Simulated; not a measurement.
Er V, configuration [Kr] 4d10 4f10.25 5s1.75 5p6 (fractional occupations, a model configuration).

All-electron calculation, scalar-relativistic Kohn-Sham, r2SCAN, spin-polarised, spherical densities, finite nucleus; open shells are filled with parallel spins first (spin-orbit coupling, left out, can overturn this in heavy ions); meta-GGA in the generalised Kohn-Sham scheme; Fermi nuclear charge, rms radius 5.2516 fm. Program: a radial shooting solver on a logarithmic mesh with Libxc functionals.

Energy parts (hartree):
part                       energy
total                 -13082.8267
kinetic                14182.6404
electron-nucleus      -31982.3168
Hartree                 4993.2564
exchange-correlation    -276.4067

Orbitals (lengths in bohr, moments of r in powers of bohr; <r^-3> diverges for s and p1/2):
| orbital | occ. | eigenvalue (hartree) | <r^4> | <r^-3> | <r> |
|---|---|---|---|---|---|
| 1s up | 1 | -2112.999 | 8.656e-07 | - | 0.02037 |
| 1s down | 1 | -2112.998 | 8.656e-07 | - | 0.02037 |
| 2s up | 1 | -357.4909 | 0.0001345 | - | 0.08645 |
| 2s down | 1 | -357.4901 | 0.0001345 | - | 0.08645 |
| 2p up | 3 | -316.3015 | 0.0001024 | 14320 | 0.07673 |
| 2p down | 3 | -316.3002 | 0.0001024 | 14320 | 0.07673 |
| 3s up | 1 | -82.04270 | 0.005064 | - | 0.2251 |
| 3s down | 1 | -81.95860 | 0.005050 | - | 0.2250 |
| 3p up | 3 | -69.45038 | 0.005362 | 3093 | 0.2244 |
| 3p down | 3 | -69.36612 | 0.005345 | 3099 | 0.2242 |
| 3d up | 5 | -53.66473 | 0.004227 | 408.8 | 0.2039 |
| 3d down | 5 | -53.59977 | 0.004207 | 409.5 | 0.2037 |
| 4s up | 1 | -18.03602 | 0.1225 | - | 0.5074 |
| 4s down | 1 | -17.85931 | 0.1226 | - | 0.5075 |
| 4p up | 3 | -13.86511 | 0.1611 | 697.4 | 0.5375 |
| 4p down | 3 | -13.68990 | 0.1614 | 695.8 | 0.5377 |
| 4d up | 5 | -8.25130 | 0.2468 | 78.18 | 0.5801 |
| 4d down | 5 | -8.07628 | 0.2490 | 77.91 | 0.5808 |
| 5s up | 1 | -3.73525 | 3.806 | - | 1.202 |
| 5s down | 0.75 | -3.64586 | 4.014 | - | 1.217 |
| 5p up | 3 | -2.68265 | 6.668 | 104.1 | 1.373 |
| 5p down | 3 | -2.61968 | 7.065 | 98.87 | 1.392 |
| 4f up | 7 | -2.09946 | 1.050 | 11.91 | 0.7250 |
| 4f down | 3.25 | -1.93600 | 1.208 | 11.65 | 0.7406 |

The highest occupied level is 4f down at -52.681 eV. Summed over all electrons, <r^2> = 30.17 bohr^2, which gives a Langevin (diamagnetic) susceptibility term of -23.9 x 10^-6 cm^3/mol.

Run on one thread of a shared host, so times are rough (Arm Neoverse N1): 0.27 s of CPU time, 0.27 s wall, 11 iterations on 2189 mesh points.
